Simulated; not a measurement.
Neutral roentgenium, 111 electrons, occupied as [Rn] 5f13 6d8 7s2 7p2 (a chosen configuration; the ground configuration is not known). Method: scalar-relativistic Kohn-Sham, SCAN, spin-polarised, spherical densities, finite nucleus; open shells are filled with parallel spins first (spin-orbit coupling, left out, can overturn this in heavy ions); meta-GGA in the generalised Kohn-Sham scheme; Fermi nuclear charge, rms radius 6.05 fm (estimated from 0.836 A^(1/3) + 0.57 fm); computed with a radial shooting solver on a logarithmic mesh with Libxc functionals.

Unscreened Slater integrals over Kohn-Sham orbitals (eV). They are taken over the spin-up orbitals.

| integral | value |
|---|---|
| F0(7p,7p) | 6.7529 |
| F2(7p,7p) | 3.6127 |
| F0(7p,7s) | 7.9360 |
| G1(7p,7s) | 3.7889 |
| F0(7p,6d) | 8.3821 |
| F2(7p,6d) | 2.6996 |
| G1(7p,6d) | 1.2388 |
| G3(7p,6d) | 0.96419 |
| F0(7p,6p) | 8.6400 |
| F2(7p,6p) | 1.8337 |
| G0(7p,6p) | 0.25903 |
| G2(7p,6p) | 0.36311 |
| F0(7s,7s) | 10.499 |
| F0(7s,6d) | 11.928 |
| G2(7s,6d) | 3.9721 |
| F0(7s,6p) | 12.766 |
| G1(7s,6p) | 1.4232 |
| F0(6d,6d) | 14.887 |
| F2(6d,6d) | 7.9346 |
| F4(6d,6d) | 5.3273 |
| F0(6d,6p) | 17.029 |
| F2(6d,6p) | 8.4437 |
| G1(6d,6p) | 9.5111 |
| G3(6d,6p) | 6.0164 |
| F0(6p,6p) | 20.815 |
| F2(6p,6p) | 11.469 |

Derived for the open shells (J is the average intra-shell exchange parameter used in DFT+U). 6d: Racah B = F2/49 - 5 F4/441 = 0.1015 eV, C = 35 F4/441 = 0.4228 eV, C/B = 4.16, F4/F2 = 0.671, J = (F2 + F4)/14 = 0.9473 eV. 7p: J = F2/5 = 0.7225 eV.

Timing: the calculation behind this took 0.36 s of wall time on one thread (processor not recorded).
